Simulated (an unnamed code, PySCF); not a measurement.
Species: BeH2, net charge 0, triplet state. 
Structure (B3LYP-D3(BJ)/def2-TZVP (unnamed code) minimum search):
```xyz
3

Be    -0.4005    -0.1824     0.0842
H      1.0134     0.0764     0.2170
H      0.5886     0.6533    -0.5538
```
Charge 0, spin multiplicity 3.

Dipole moments at this geometry, in debye (magnitudes).

| level | program | dipole (D) |
|---|---|---|
| SVWN5/def2-TZVPD | unnamed code | 1.06 |
| BLYP/def2-TZVPD | unnamed code | 0.89 |
| revPBE/def2-TZVPD | unnamed code | 0.98 |
| r2SCAN/def2-TZVPD | unnamed code | 0.95 |
| B97M-V/def2-TZVPD | unnamed code | 0.83 |
| PBE0/def2-TZVPD | PySCF | 1.00 |
| BHLYP/def2-TZVPD | unnamed code | 0.89 |
| TPSSh/def2-TZVPD | PySCF | 0.91 |
| r2SCANh/def2-TZVPD | unnamed code | 0.95 |
| PW6B95/def2-TZVPD | PySCF | 0.91 |
| LC-wPBE/def2-TZVPD | unnamed code | 1.07 |
| wB97X-V/def2-TZVPD | unnamed code | 1.03 |
| CCSD(T)/def2-SVPD | unnamed code | 1.06 |
